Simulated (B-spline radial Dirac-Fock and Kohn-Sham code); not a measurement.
**Magnetic form factor of the 4f shell of No⁴⁵⁺**

System: No⁴⁵⁺ in the configuration [Kr] 4d10 4f11.

The computed values come from a radial B-spline solver: Dirac-Fock densities. ⟨j_K⟩ is the integral of the 4f radial density with the spherical Bessel function j_K(4πsr), s = sin θ/λ.

Hund's rules give S = 3/2, L = 6, J = 15/2 for 4f11, so g = 1.200, and the dipole approximation is F = ⟨j0⟩ + C₂⟨j2⟩ with C₂ = (2 − g)/g = 0.667.

```
s (Å⁻¹)    ⟨j0⟩    ⟨j2⟩    ⟨j4⟩    ⟨j6⟩  F (dipole)
      0  1.0000  0.0000  0.0000  0.0000      1.0000
   0.05  0.9984  0.0006  0.0000  0.0000      0.9988
    0.1  0.9937  0.0025  0.0000  0.0000      0.9954
   0.15  0.9859  0.0056  0.0000  0.0000      0.9896
    0.2  0.9750  0.0100  0.0000  0.0000      0.9816
   0.25  0.9612  0.0154  0.0001  0.0000      0.9715
    0.3  0.9446  0.0219  0.0002  0.0000      0.9592
   0.35  0.9253  0.0294  0.0004  0.0000      0.9449
    0.4  0.9035  0.0378  0.0006  0.0000      0.9287
   0.45  0.8795  0.0469  0.0009  0.0000      0.9108
    0.5  0.8533  0.0568  0.0014  0.0000      0.8911
    0.6  0.7954  0.0780  0.0028  0.0001      0.8474
    0.7  0.7319  0.1005  0.0048  0.0001      0.7989
    0.8  0.6645  0.1232  0.0078  0.0003      0.7466
    0.9  0.5951  0.1452  0.0117  0.0006      0.6919
      1  0.5254  0.1657  0.0165  0.0010      0.6359
    1.1  0.4570  0.1841  0.0223  0.0017      0.5797
    1.2  0.3913  0.1997  0.0290  0.0026      0.5244
    1.4  0.2718  0.2214  0.0445  0.0054      0.4194
    1.6  0.1725  0.2299  0.0613  0.0097      0.3258
```

Radial moments of the shell: ⟨r²⟩ = 0.08587, ⟨r⁴⟩ = 0.01188, ⟨r⁶⟩ = 0.002427 in powers of bohr.
